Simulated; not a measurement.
Bonds to the group Y in adamantane-like cage (HSn)3(YSn)O6. Isolated molecules, 0 K electronic values unless said otherwise. Each species was relaxed from one start; no search for lower structures was made at this level. In the def2 sets, heavy atoms carry core potentials. Strings in code marks are SMILES.

The HOMO from two functionals at the same geometries (B3LYP-D3(BJ)/def2-SVP), both: PBE-D3(BJ)/def2-SVP and B3LYP-D3(BJ)/def2-SVP. B3LYP has the VWN-RPA correlation part, as in Gaussian.

| species | PBE-D3(BJ)/def2-SVP (eV) | B3LYP-D3(BJ)/def2-SVP (eV) |
|---|---|---|
| Y = methyl (adamantane-like cage (HSn)3(methylSn)O6) | -6.33 | -7.70 |
| Y = n-butyl (adamantane-like cage (HSn)3(n-butylSn)O6) | -6.26 | -7.64 |
| Y = tert-butyl | -6.23 | -7.43 |
| Y = vinyl | -6.35 | -7.73 |
| Y = allyl (adamantane-like cage (HSn)3(allylSn)O6) | -6.22 | -7.08 |
| Y = benzyl (adamantane-like cage (HSn)3(benzylSn)O6) | -5.98 | -6.71 |
| Y = phenyl (adamantane-like cage (HSn)3(phenylSn)O6) | -6.31 | -7.45 |
| Y = 2,2,2-trifluoroethyl (adamantane-like cage (HSn)3(2,2,2-trifluoroethylSn)O6) | -6.53 | -7.93 |
| Y = cyclopentyl (adamantane-like cage (HSn)3(cyclopentylSn)O6) | -6.24 | -7.62 |
| Y = but-3-enyl (adamantane-like cage (HSn)3(but-3-enylSn)O6) | -6.31 | -7.35 |

Over these rows, drawn at random from the members with no instability flagged (it was tested for open shells, ions and some series alone), PBE minus B3LYP-D3(BJ): mean +1.19 eV, from +0.72 eV to +1.40 eV.
